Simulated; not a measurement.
`N[SiH2]P` + `CCCOC` → `COC[SiH2]P` + `CCN`  (formal exchange of groups at the Si–N bond)

Calculated with an electronic-structure code (gas phase, PBE0-D4/def2-TZVP geometries, no zero-point term in ΔE). CBS: MP2 limit from def2 TZ/QZ plus the TZ coupled-cluster correction, frozen cores. DFT in def2-TZVPP. B3LYP here is the variant with VWN-RPA as its local correlation; programs differ in this. Each species was taken in one conformer, which may not be the lowest.

```tsv
level	ΔE (kcal/mol)	difference from CCSD(T)/CBS
r2SCAN-D4	24.5	-0.5
PBE0-D4	23.5	-1.5
ωB97X-V	24.2	-0.8
ωB97M-V	24.6	-0.4
B2PLYP	24.8	-0.2
PBE	22.2	-2.8
r2SCAN	24.6	-0.4
PBE0	23.6	-1.4
B3LYP	24.1	-0.9
HF/def2-TZVPP	26.5	1.5
MP2/def2-TZVPP	25.8	0.8
CCSD(T)/def2-TZVPP	24.6	-0.4
HF/def2-QZVPP	26.7	1.7
MP2/def2-QZVPP	26.1	1.1
HF/CBS(def2)	26.7	1.7
CCSD/CBS(def2)	25.4	0.4
CCSD(T)/CBS	25.0	0
```

Largest T1 diagnostic among the species: 0.012.

From PBE to PBE0 (25 % exact exchange), in def2-TZVPP and without D4, ΔE moves by +1.3 kcal/mol.

CCSD(T)/CBS has its own doubt, a few kJ/mol and more with outer-core shells, so smaller differences from it don't rank the levels.

Wall times of runs on species here (9 to 15 atoms): PBE0-D4/def2-TZVPP single point (4 runs), 1.2 to 3.2 s each; CCSD(T)/def2-TZVPP single point (4 runs), 19 s to 14 min each. They ran on 2 to 4 threads of various Arm Neoverse and Intel Xeon processors (where recorded). Some hosts were shared with other jobs. The program was a development build.
